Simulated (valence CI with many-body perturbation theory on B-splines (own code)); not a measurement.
**Level structure of No³⁷⁺**

Level of theory: valence CI with perturbative core correlation (CI+MBPT): five valence electrons over a frozen Dirac-Fock core [Kr] 4d10 4f14, a basis of 11 s, 11 p, 10 d, 8 f, 5 g, 2 h functions for each j, with the one-electron correlation potential Σ1, the two-electron term Σ2, the three-electron term Σ3, Breit, model QED; selected CI, second order for the rest, scaled by the run's own slope (own B-spline code, finite nucleus).

No measured spectrum was set against this ion. As an estimate, large intervals hold to a few tenths of a per cent, small ones and those within an open d or f shell to about a per cent. Among the levels kept, up to 260 cm⁻¹ of a level comes from second order outside the variational space, and about a tenth of that is noise between levels of different J, which matters for small intervals. The list stops below the first excitations out of the core.

Levels 1 to 9 of 9, with energies above the lowest level, (5s^2 5p1/2^2 5p3/2) J=3/2. "Leading %" is the weight of the configuration and term that name the level; weights of strongly mixed levels are sums over their largest components and can fall short. In the jj column 3d3/2^4 stands for four electrons in 3d with j = 3/2. Lifetimes count E1, E2, E3, M1 and M2 decay at the calculated energies, and are blank where another channel may lead or the interval is too uncertain; long ones can be off by a factor of two.

```tsv
No.	Configuration	Term	J	E (cm⁻¹)	Leading %	Second component	Lifetime	Leading jj
1	5s2.5p3	2P°	3/2	0	48	27 % 5s2.5p3 2D°		5s^2 5p1/2^2 5p3/2 (100 %)
2	5s2.5p3	4S°	3/2	1095400	55	44 % 5s2.5p3 2D°	42.2 ns	5s^2 5p1/2 5p3/2^2 (99 %)
3	5s2.5p2.5d	2D	3/2	1100200	41	33 % 5s2.5p2.5d 4F	28.0 ps	5s^2 5p1/2^2 5d3/2 (99 %)
4	5s2.5p3	2D°	5/2	1126800	99		110 ns	5s^2 5p1/2 5p3/2^2 (99 %)
5	5s2.5p3	2P°	1/2	1168400	99		58.7 ns	5s^2 5p1/2 5p3/2^2 (99 %)
6	5s2.5p2.5d	2D	5/2	1340600	34	20 % 5s2.5p2.5d 4D	2.31 ps	5s^2 5p1/2^2 5d5/2 (98 %)
7	5s.5p4	4P	5/2	1815300	68	29 % 5s.5p4 2D	3.08 ps	5s 5p1/2^2 5p3/2^2 (96 %)
8	5s.5p4	2S	1/2	1904600	62	26 % 5s.5p4 4P	1.46 ps	5s 5p1/2^2 5p3/2^2 (96 %)
9	5s.5p4	2P	3/2	1912200	46	34 % 5s.5p4 2D	722 fs	5s 5p1/2^2 5p3/2^2 (93 %)
```

The ionisation energy to 5s2.5p2 3P_0 of the next ion comes out as 1339.1 eV (NIST: 1350 ± 70 eV (theoretical)). All 9 levels together are meant to be complete up to 2157500 cm⁻¹.

Cost: the run behind this took 1.7 min on one thread of Arm Neoverse V2. The host was shared with other jobs, which can slow a run.
